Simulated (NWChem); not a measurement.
```json
[
 {"": "A", "SMILES": "[Cl][In]([NH2])[NH2]", "formula": "InN2H4Cl", "geometry optimised at": "PBE0/def2-SVP"},
 {"": "B", "SMILES": "[Cl][Ca][Br]", "formula": "CaBrCl", "geometry optimised at": "PBE0/def2-SVP"},
 {"": "C", "SMILES": "Cl[Te]Br", "formula": "TeBrCl", "geometry optimised at": "PBE0/def2-SVP"},
 {"": "D", "SMILES": "[Cl][Ba][Br]", "formula": "BaBrCl", "geometry optimised at": "PBE0/def2-SVP"}
]
```

### Question
Rank by lowest singlet excitation energy, lowest first, as NWChem gives it at PBE/def2-SVPD, TDA; def2 core potentials past Kr. Flexible species stand in one conformer each, which need not be the lowest.

### Answer
C (2.00 eV), D (3.48 eV), B (3.78 eV), A (4.07 eV)
